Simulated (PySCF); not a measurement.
## Two-component Hartree-Fock for Rn⁵¹⁺ (radon, charge +51)

Start: [Ar] 3d10 4s2 4p5; 4p1/2 filled at m_j = +1/2; 4p3/2 filled at m_j = -3/2, -1/2, +1/2, +3/2. Calculated with PySCF 2.14 in an even-tempered Gaussian basis (16 s from 7.7 bohr⁻², ratio 2.8; 14 p from 10 bohr⁻², ratio 2.8; 8 d from 18 bohr⁻², ratio 2.8; 4 f from 45 bohr⁻², ratio 3): generalised Hartree-Fock with the X2C-1e Hamiltonian and a Gaussian nucleus; one run each with spin-orbit coupling (SO) screened by Boettger's factors, then bare. This is a chosen level, not necessarily the ground level.

```
spinor shell  electrons  ε, screened SO (eV)  ε, bare SO (eV)  weight of nominal j (bare SO)  rms radius, bare SO (bohr)
       1s1/2          2            -101695.7        -101692.9                          1.000                      0.0169
       2s1/2          2             -20918.8         -20917.9                          1.000                      0.0682
       2p1/2          2             -20209.6         -20270.8                          1.000                      0.0573
       2p3/2          4             -17451.0         -17434.1                          1.000                      0.0663
       3s1/2          2              -7154.5          -7154.2                          1.000                       0.172
       3p1/2          2              -6840.9          -6855.1                          1.000                       0.163
       3d3/2          4              -5699.2          -5710.6                          1.000                       0.156
       3d5/2          6              -5562.1          -5555.1                          1.000                       0.161
       4s1/2          2              -3349.6          -3349.6                          1.000                       0.361
       4p1/2          1              -3223.0          -3227.6                          1.000                       0.351
       4p3/2          4              -3005.9          -3004.6                          1.000                       0.374
```

Task: Where does 3p3/2 lie, and what is the 3p spin-orbit splitting (bare SO)?

Result: At -6182.2 eV, 672.95 eV above 3p1/2.

| quantity | screened SO | bare SO |
| --- | --- | --- |
| E (hartree) | -21652.35463 | -21655.20319 |
| M_J | 1/2 | 1/2 |
| ⟨J²⟩ | 0.751 | 0.751 |
| ⟨L²⟩ | 2.126 | 2.134 |
| ⟨S²⟩ | 0.875 | 0.883 |

Each row is a mean over spinors that exchange with the open shell spreads, by up to 8.881 eV (3p1/2).

Breit and QED terms are absent; they matter most for the inner s and p1/2 levels.

Densities and radii are taken from the X2C orbitals without a picture-change correction, which distorts them close to the nucleus.
